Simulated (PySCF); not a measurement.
H4OSe2Si, SMILES [SiH3]O[Se][SeH]. Heavy atoms are numbered as in [Se:1]([SeH:2])[O:4][SiH3:5]. Hydrogens are named by the atom that carries them.

Geometry optimised at PBE0-D3(BJ)/def2-SVP. This is a generated structure with no PubChem entry under its InChIKey; it may be hypothetical. Other conformers were not sampled.

Level of theory: HF/def2-TZVP in PySCF.

ESP charges are fitted to the potential on shells at 1.4 to 2.0 van der Waals radii. Atomic charges (e), one atom of each kind:

```tsv
atom	Löwdin	meta-Löwdin	ESP fit	IAO
Se1	0.25	0.38	0.08	0.40
Se2 (SeH)	0.02	-0.03	-0.10	-0.02
H on Se2	0.02	0.04	0.14	0.03
O4	-0.29	-0.85	-0.35	-0.89
Si5 (SiH3)	0.19	0.90	0.53	1.05
H on Si5	-0.06	-0.15	-0.09	-0.20
```

Computed Mayer and Wiberg (Löwdin basis) orders of the bonds:
```
bond     Mayer  Wiberg
-------  -----  ------
Se1–Se2   1.17    1.72
Se1–O4    0.87    1.37
O4–Si5    0.97    1.53
```
